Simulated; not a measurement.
Starting geometry of a relaxation: CH6 (a hypothetical molecule), start shape: octahedral.

```xyz
7

C      0.0000     0.0000     0.0000
H      0.0000     0.0000     1.0973
H      0.0000     0.0000    -1.0973
H      1.0973     0.0000     0.0000
H      0.0000     1.0973     0.0000
H     -1.0973     0.0000     0.0000
H      0.0000    -1.0973     0.0000
```
Charge 0, spin multiplicity 1.

Level of theory: frozen-core CCSD(T)/def2-TZVP, restricted.

The run did not converge; its last values are not results. Cause: geometry relaxation stalled after 74 steps at max|allowed force component| = 4.14e0 eV/Å: a line search along the steepest descent rejected every trial down to a displacement of 9.8e-6 Å, where the energy changed by +1.43e0 eV against the -1.76e-4 eV the forces predict: the energy disagrees with the forces at that scale, which further steps cannot mend.

It made 74 energy evaluations.
